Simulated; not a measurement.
Calculated with an electronic-structure code (gas phase, PBE0-D4/def2-TZVP geometries, no zero-point term in ΔE). CCSD(T)/CBS is the MP2 limit (def2-TZVPP, def2-QZVPP) plus CCSD(T) − MP2 in def2-TZVPP, frozen cores. Functionals use def2-TZVPP. B3LYP here is the variant with VWN-RPA as its local correlation; programs differ in this. For Ge outer-core shells are correlated without core-valence functions, which leaves a few kJ/mol of doubt a bond. Scalar relativity is left out up to krypton.

Consider the isomerisation: `C[CH](C)[GeH]` → `C1[CH2][GeH2][CH2]1`.

`C[CH](C)[GeH]`:

Cartesian coordinates in Å:
```
C -0.884 0.751 0.667
C 0.372 0.452 -0.134
C 0.905 -0.950 0.155
Ge 0.123 0.507 -2.121
H -1.280 1.750 0.462
H -1.673 0.029 0.437
H -0.688 0.698 1.745
H 1.150 1.181 0.119
H 1.185 -1.052 1.210
H 0.146 -1.711 -0.055
H 1.798 -1.196 -0.431
H -1.153 -0.459 -2.054
```

`C1[CH2][GeH2][CH2]1`:

```xyz
12

C    -0.083   -0.627    0.899
C    -1.155    0.300    0.280
Ge    0.040    0.517   -1.280
C     1.201   -0.187    0.158
H    -0.311   -1.666    0.644
H    -0.015   -0.574    1.990
H    -2.151   -0.125    0.163
H    -1.239    1.246    0.821
H    -0.224   -0.471   -2.433
H     0.301    1.920   -1.862
H     1.930   -0.970   -0.049
H     1.705    0.637    0.668
```

| level | ΔE (kJ/mol) | difference from CCSD(T)/CBS |
| --- | --- | --- |
| PBE-D4 | -42.8 | 3.5 |
| PBE0-D4 | -50.7 | -4.4 |
| B3LYP-D4 | -26.2 | 20.1 |
| ωB97X-V | -53.0 | -6.7 |
| ωB97M-V | -40.9 | 5.4 |
| B2PLYP | -41.5 | 4.8 |
| PBE | -44.3 | 2.0 |
| r2SCAN | -53.9 | -7.6 |
| PBE0 | -52.1 | -5.8 |
| B3LYP | -28.7 | 17.6 |
| MP2/def2-TZVPP | -65.6 | -19.3 |
| SCS-MP2/def2-TZVPP | -56.2 | -9.9 |
| HF/def2-QZVPP | -30.1 | 16.2 |
| HF/CBS(def2) | -30.0 | 16.3 |
| MP2/CBS(def2) | -57.9 | -11.6 |
| CCSD/CBS(def2) | -43.0 | 3.3 |
| CCSD(T)/CBS | -46.3 | 0 |

Largest T1 diagnostic among the species: 0.011.

In def2-TZVPP, CCSD(T) changes the Hartree–Fock value by −22.8 kJ/mol (the triples alone add −3.3 kJ/mol) and MP2 changes it by −34.4 kJ/mol. From PBE to PBE0 (25 % exact exchange), in def2-TZVPP and without D4, ΔE moves by −7.8 kJ/mol.

CCSD(T)/CBS has its own doubt, a few kJ/mol and more with outer-core shells, so smaller differences from it don't rank the levels.

Wall times of runs on species here (12 atoms): PBE-D4/def2-TZVPP single point (2 runs), 2.4 to 3.1 s each; B3LYP-D4/def2-TZVPP single point (2 runs), 4.1 to 6 s each; wB97X-V/def2-TZVPP single point (2 runs), 7 to 8.5 s each; wB97M-V/def2-TZVPP single point (2 runs), 11 to 13 s each; MP2/def2-QZVPP single point (2 runs), 27 to 32 s each; CCSD(T)/def2-TZVPP single point (2 runs), 2.5 to 3.6 min each. They ran on 4 threads of Arm Neoverse V1 or Arm Neoverse V2. The hosts were shared, and the program was a development build.
